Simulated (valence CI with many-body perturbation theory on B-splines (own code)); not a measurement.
# Valence orbitals of Es LXI

Computed by valence CI with perturbative core correlation (CI+MBPT): three valence electrons over a frozen Dirac-Fock core [Kr], radial functions for each j: 9 s, 9 p, 10 d, 8 f, 5 g, 3 h, 1 i, with the one-electron correlation potential Σ1 (screened to all orders), the two-electron term Σ2, the three-electron term Σ3, Breit, model QED; selected single and double excitations, second order for the rest (own B-spline code, finite nucleus).

The last digits are not significant, and no measured levels were compared; by estimate large intervals hold to a few tenths of a per cent, small ones and those within an open d or f shell to about a per cent. The list stops below the first excitations out of the core. Only levels of the ground parity were solved; by the run's estimate the other parity begins above the list, which can be wrong where configurations are misplaced.

These are the spectroscopic orbitals of the CI (the correlating ones are not listed), shaped by the core and the other valence electrons. h is the expectation value of the core's Dirac-Fock operator, without the valence repulsion; Σ1 is computed up to l = 3 at one energy for each symmetry, that of its lowest orbital but kept below the first core excitation, so for empty shells it is not the orbital's own correlation shift; Breit and QED include the response of the core.

```tsv
Orbital	h (hartree)	Σ1 (cm⁻¹)	Breit (cm⁻¹)	QED (cm⁻¹)	⟨r⟩ (bohr)
5s1/2	-107.26	-13601	20716	15389	0.4501
6s1/2	-70.449	-5499	10876	8268	0.6839
7s1/2	-49.847	-2897	6318	4925	0.9674
5p1/2	-104.04	-14262	31718	2274	0.4494
6p1/2	-68.692	-5925	17033	1247	0.6866
7p1/2	-48.785	-3162	9902	752	0.9738
5p3/2	-96.564	-11153	15609	2881	0.4864
6p3/2	-64.653	-4905	8616	1608	0.7309
7p3/2	-46.352	-2688	5968	980	1.026
4d3/2	-151.51	-26260	31117	-2041	0.2723
5d3/2	-91.79	-13270	14114	-735	0.4780
6d3/2	-62.037	-6152	7751	-381	0.7306
4d5/2	-148.21	-24537	19718	-426	0.2797
5d5/2	-90.273	-12836	9077	-27.5	0.4869
6d5/2	-61.199	-5895	5032	4.9	0.7414
4f5/2	-137.06	-50637	11905	-2225	0.2509
5f5/2	-85.391	-13117	5376	-871	0.4659
4f7/2	-136.04	-41665	4686	-1487	0.2541
5f7/2	-84.9	-12221	2204	-533	0.4695
5g7/2	-81.237		223	-454	0.4278
5g9/2	-81.042		-701	-300	0.4296
```

Among the shells of the start configuration 4d3, Σ1 is largest in size for 4d3/2, where it is 0.079 % of h.

Lowest root of each symmetry, sizes in configuration state functions:

```tsv
J	Parity	Roots	Reference	Variational	Second order	Change by selected CI (cm⁻¹)	Change by second order (cm⁻¹)
1/2	even	2	37	3395	5076	-3182	-2
3/2	even	5	66	6502	8903	-3446	-1
5/2	even	5	80	7874	11779	-2412	-1
7/2	even	3	77	7459	13283	-3040	-3
9/2	even	3	66	6779	12386	-3006	-2
11/2	even	1	44	4710	11092	-3015	-3
```

The run behind this took 59 s of wall time on one thread of Arm Neoverse V1. The host was shared with other jobs.
